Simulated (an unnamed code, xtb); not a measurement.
One start, two levels: C4H7 (intended: SMILES [CH]=C(C)C), bond C3-H6 stretched by 1.4 A.

```xyz
11

C     -1.3128    -0.1842     0.9520
C     -0.2633    -0.0654     0.2036
C     -0.1411     0.9590    -0.8923
C      0.9661    -0.9534     0.3456
H     -1.6615    -0.7879     1.7561
H     -2.0655     2.5325    -0.8509
H      0.7828     1.5246    -0.7768
H     -0.1166     0.4634    -1.8621
H      0.7932    -1.7507     1.0639
H      1.2119    -1.3875    -0.6211
H      1.8070    -0.3502     0.6816
```
Charge 0, spin multiplicity 2.

With GFN2-xTB (xtb) the first stationary point (minimum) lies 107.0 kcal/mol below the start; the intended bonds are there; point group Cs.

Q: What does PBE-D3(BJ)/def2-TZVP, unrestricted (unnamed code) give from the same start?

A: The same connectivity: the first stationary point (minimum) lies 104.9 kcal/mol below the start; the intended bonds are there; point group Cs.
Bonds (Å): C1–C2 1.317, C1–H5 1.088, C2–C3 1.509, C2–C4 1.517, C3–H6 1.096, C3–H7 1.102, C3–H8 1.102, C4–H9 1.097, C4–H10 1.102, C4–H11 1.102; angles (°): C2–C1–H5 137.7, C1–C2–C3 122.6, C1–C2–C4 121.7, C3–C2–C4 115.7, C2–C3–H6 111.6, C2–C3–H7 110.4, C2–C3–H8 110.4, H6–C3–H7 108.7, H6–C3–H8 108.7, H7–C3–H8 106.9, C2–C4–H9 112.1, C2–C4–H10 110.2, C2–C4–H11 110.2, H9–C4–H10 108.5 (the first ones only). GFN2-xTB: This xTB method has no spin polarisation; the multiplicity only sets the occupations.
PBE-D3(BJ): <S²> = 0.76. Bonds are judged by distance (1.2 times the sum of covalent radii, 1.32 for bridging hydrogen, 1.5 where pieces are held stiffly; atoms across a flat four-ring of two O, N, S or halogen bridges, and doubly bridged s-block atoms, are not joined).
